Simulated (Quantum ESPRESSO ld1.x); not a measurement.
Values are calculated unless marked as measured or tabulated.
Question: Species: Np19+. Configuration: [Xe] 4f14 5d6 (the NIST ground configuration). Code: ld1.x of Quantum ESPRESSO 7.5. Model: Dirac Kohn-Sham, LDA (Slater exchange, Perdew-Zunger correlation), spin-unpolarised, spherical densities, point nucleus; open shells are shared between the two j in proportion to 2j + 1.

Spin-orbit splittings of the eigenvalues, e(l+1/2) - e(l-1/2), with zeta = 2 splitting/(2l+1) and mean radii in bohr:

shell  occ.  splitting (eV)  zeta (eV)  <r> j=l-1/2  <r> j=l+1/2
2p        6            4038       2692      0.04495      0.05531
3p        6           933.8      622.6       0.1359       0.1545
3d       10           188.4      75.37       0.1331       0.1386
4p        6           246.5      164.3       0.3119       0.3484
4d       10           45.36      18.14       0.3441       0.3549
4f       14               ?          ?       0.3413       0.3465
5p        6           65.41      43.61       0.6553       0.7209
5d        6           11.04      4.416       0.7719       0.7907

Estimate the 4f splitting.

Answer: 12.05 eV (zeta = 3.443 eV).

The calculation behind this took 1.3 s (wall time) on one thread (processor not recorded).
